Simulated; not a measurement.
Values are calculated unless marked as measured or tabulated.
All-electron atom: Si in [Ne] 3s1 3p2 4p1 (not the ground configuration). Level of theory: scalar-relativistic Kohn-Sham, PBE, spin-unpolarised, spherical densities, point nucleus (a radial shooting solver on a logarithmic mesh with Libxc functionals).

Unscreened Slater integrals over Kohn-Sham orbitals (cm^-1).

\begin{tabular}{lr}
integral & value \\ \hline
F0(4p,4p) & 23086 \\
F2(4p,4p) & 12608 \\
F0(4p,3p) & 29647 \\
F2(4p,3p) & 5277.7 \\
G0(4p,3p) & 1320.7 \\
G2(4p,3p) & 1535.9 \\
F0(4p,3s) & 30026 \\
G1(4p,3s) & 1940.6 \\
F0(4p,2p) & 31581 \\
F2(4p,2p) & 1256.5 \\
G0(4p,2p) & 476.77 \\
G2(4p,2p) & 471.09 \\
F0(3p,3p) & 81266 \\
F2(3p,3p) & 41207 \\
F0(3p,3s) & 88002 \\
G1(3p,3s) & 57589 \\
F0(3p,2p) & 110880 \\
F2(3p,2p) & 16636 \\
G0(3p,2p) & 6741.9 \\
G2(3p,2p) & 6513.6 \\
F0(3s,3s) & 96789 \\
F0(3s,2p) & 128700 \\
G1(3s,2p) & 8898.4 \\
F0(2p,2p) & 376360 \\
F2(2p,2p) & 172530 \\
\end{tabular}

Derived for the open shells (J is the average intra-shell exchange parameter used in DFT+U). 3p: J = F2/5 = 8241 cm^-1; in LS coupling 1D lies 6 F2/25 = 9890 cm^-1 above 3P. 4p: J = F2/5 = 2522 cm^-1.

Cost: the run behind this took 0.08 s of wall time on one thread (processor not recorded).
